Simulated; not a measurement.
Consider the formal exchange of groups at the Si–C bond: `CSC(F)[SiH3]` + `CC1(Cl)C[SiH2]1` → `[SiH3]C1(Cl)C[SiH2]1` + `CSC(C)F`.

Isolated molecules relaxed with PBE0-D4/def2-TZVP; ΔE leaves out vibrations. CCSD(T)/CBS adds triple-zeta CCSD(T) − MP2 to the extrapolated MP2 energy (def2 sets, frozen cores). One conformer a species, not always the lowest.

```csv
species,MP2/CBS(def2) energy (Eh)
`CSC(F)[SiH3]`,-866.84873
`CC1(Cl)C[SiH2]1`,-867.09225
`[SiH3]C1(Cl)C[SiH2]1`,-1118.10446
`CSC(C)F`,-615.84843
```

Problem. Work out ΔE.

Solution. ΔE = (-1118.10446) + (-615.84843) − (-866.84873) − (-867.09225) = -0.01191 Eh = -0.32 eV. CCSD(T)/CBS gives -0.31 eV.

Largest T1 diagnostic among the species: 0.012.

The D4 term adds −0.03 eV with B3LYP and −0.02 eV with PBE0; it sums over pairs of atoms, weighted by their polarisabilities, and B3LYP, whose exchange is more repulsive, gets the larger term. From PBE to PBE0 (25 % exact exchange), in def2-TZVPP and without D4, ΔE moves by −0.04 eV.

B3LYP here is the variant with VWN-RPA as its local correlation; programs differ in this.

Wall-clock times of runs on species here (12 atoms): PBE0-D4/def2-TZVPP single point (4 runs), 2.6 to 4.9 s each; CCSD(T)/def2-TZVPP single point (4 runs), 2.1 to 4 min each. They ran on 4 threads of various Arm Neoverse and Intel Xeon processors. The hosts were shared with other jobs. The program was a development build.
